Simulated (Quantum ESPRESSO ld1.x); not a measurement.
Fm4+, 96 electrons, occupied as [Rn] 5f10.

Method: Dirac Kohn-Sham, PBEsol, spin-unpolarised, spherical densities, point nucleus; open shells are shared between the two j in proportion to 2j + 1; computed with ld1.x of Quantum ESPRESSO 7.5.

Energy parts (eV):
part                    energy
total                  -949997
kinetic                1232097
electron-nucleus      -2512367
Hartree                 345285
exchange-correlation    -15011

Orbitals (lengths in bohr, moments of r in powers of bohr; <r^-3> diverges for s and p1/2; r(max) is where P^2 peaks):
orbital     occ.  eigenvalue (eV)  <r^-3>      <r^2>  r(max)       <r^4>
1s1/2          2          -142571       -  0.0002040  0.0069   1.231e-07
2s1/2          2         -27546.2       -   0.002965   0.042  0.00001596
2p1/2          2         -26616.9       -   0.002004   0.030   8.899e-06
2p3/2          4         -20763.6   48030   0.003161   0.040  0.00001969
3s1/2          2         -7167.13       -    0.01929   0.120   0.0005679
3p1/2          2         -6747.85       -    0.01718   0.111   0.0004748
3p3/2          4         -5369.66   12360    0.02322   0.130   0.0008443
3d3/2          4         -4734.53    2220    0.01723   0.100   0.0005223
3d5/2          6         -4470.22    1619    0.01880   0.105   0.0006117
4s1/2          2         -1945.66       -    0.08796   0.268     0.01107
4p1/2          2         -1752.92       -    0.08689   0.264     0.01105
4p3/2          4         -1378.64    3416     0.1126   0.300     0.01840
4d3/2          4         -1081.26   586.4     0.1096   0.286     0.01838
4d5/2          6         -1014.95   414.8     0.1174   0.297     0.02101
4f5/2          6         -622.980   107.6     0.1062   0.247     0.01954
4f7/2          8         -604.559   99.50     0.1098   0.251     0.02081
5s1/2          2         -483.970       -     0.3588   0.542      0.1797
5p1/2          2         -404.688       -     0.3826   0.555      0.2077
5p3/2          4         -307.305   883.9     0.4960   0.630      0.3498
5d3/2          4         -192.868   130.6     0.5969   0.667      0.5324
5d5/2          6         -178.415   90.59     0.6427   0.689      0.6186
6s1/2          2         -104.947       -      1.670    1.13       3.958
6p1/2          2         -80.4824       -      2.020    1.22       5.923
6p3/2          4         -63.6348   146.0      2.746    1.41       10.93
5f5/2    4.28571         -52.3799   13.50      1.223   0.808       2.805
5f7/2    5.71429         -50.1751   12.17      1.288   0.821       3.134

The highest occupied level is 5f7/2 at -50.175 eV. The density falls to 0.001 e/bohr^3 at r = 3.17 bohr.

Run time: the run behind this took 0.92 s on one thread (processor not recorded).
